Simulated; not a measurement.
The aim was a calculation of H₄Ge (SMILES [GeH4]), singlet, geometry from GFN2-xTB with PBE/3-21G.

Input for the program:
Input:
```yaml
crystal:
  periodic: [false, false, false]
  atoms:
    - {symbol: Ge, position: [0.00000000, -0.00000000, 0.00000000]}
    - {symbol: H, position_ang: [-0.59006963, -0.86482524, -1.04966053]}
    - {symbol: H, position_ang: [0.55512279, -0.84636567, 1.08323401]}
    - {symbol: H, position_ang: [-1.04872747, 0.88859607, 0.55539157]}
    - {symbol: H, position_ang: [1.08367430, 0.82259483, -0.58896505]}
basis:
  gaussian:
    orbitals: 3-21G.json
hamiltonian:
  xc: pbe
```
The basis file holds 3-21G in the JSON format of the Basis Set Exchange.

The log (banner, timings and long lists left out):

```
Error: invalid value for `crystal.atoms`: an atom of a molecule in open space has symbol and position_ang alone
```

### Question
Find the mistake and give the fix.

### Answer
position was typed without its unit. The program stops before any SCF cycle: `Error: invalid value for 'crystal.atoms': an atom of a molecule in open space has symbol and position_ang alone`. Mend: position_ang.
```diff
   atoms:
-    - {symbol: Ge, position: [0.00000000, -0.00000000, 0.00000000]}
+    - {symbol: Ge, position_ang: [0.00000000, -0.00000000, 0.00000000]}
```
The mended run converges to -2068.97946 Eh.
